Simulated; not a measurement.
Results of a calculation; reference values are marked as such.
Species: Po IV. Configuration: [Hg] 6p1. Level of theory: Dirac Kohn-Sham, LDA (Slater exchange, Perdew-Wang correlation), spin-unpolarised, spherical densities, point nucleus; open shells fill j = l - 1/2 first (a radial shooting solver on a logarithmic mesh with Libxc functionals).

Unscreened Slater integrals over Kohn-Sham orbitals (cm^-1). Large and small components are both included. Empty in this configuration: 6p3/2.

F0(6p1/2,6p1/2): 89653
F0(6p1/2,6s1/2): 95181
G1(6p1/2,6s1/2): 64677
F0(6p1/2,5d5/2): 107690
G3(6p1/2,5d5/2): 14993
F0(6p1/2,5d3/2): 108240
G1(6p1/2,5d3/2): 16282
F0(6p1/2,6p3/2): 85237
G2(6p1/2,6p3/2): 45457
F0(6s1/2,6s1/2): 102310
F0(6s1/2,5d5/2): 119860
G2(6s1/2,5d5/2): 25527
F0(6s1/2,5d3/2): 120640
G2(6s1/2,5d3/2): 23284
F0(6s1/2,6p3/2): 89658
G1(6s1/2,6p3/2): 54307
F0(5d5/2,5d5/2): 167410
F2(5d5/2,5d5/2): 87985
F4(5d5/2,5d5/2): 59064
F0(5d5/2,5d3/2): 170090
F2(5d5/2,5d3/2): 89310
G2(5d5/2,5d3/2): 89139
G4(5d5/2,5d3/2): 59872
F0(5d5/2,6p3/2): 99317
F2(5d5/2,6p3/2): 32749
G1(5d5/2,6p3/2): 11691
G3(5d5/2,6p3/2): 10465
F0(5d3/2,5d3/2): 172930
F2(5d3/2,5d3/2): 90888
F0(5d3/2,6p3/2): 99758
F2(5d3/2,6p3/2): 31761
G1(5d3/2,6p3/2): 10428
G3(5d3/2,6p3/2): 9602.8
F0(6p3/2,6p3/2): 81623
F2(6p3/2,6p3/2): 45028

The calculation behind this needed 0.19 s (wall time) on one thread (processor not recorded).
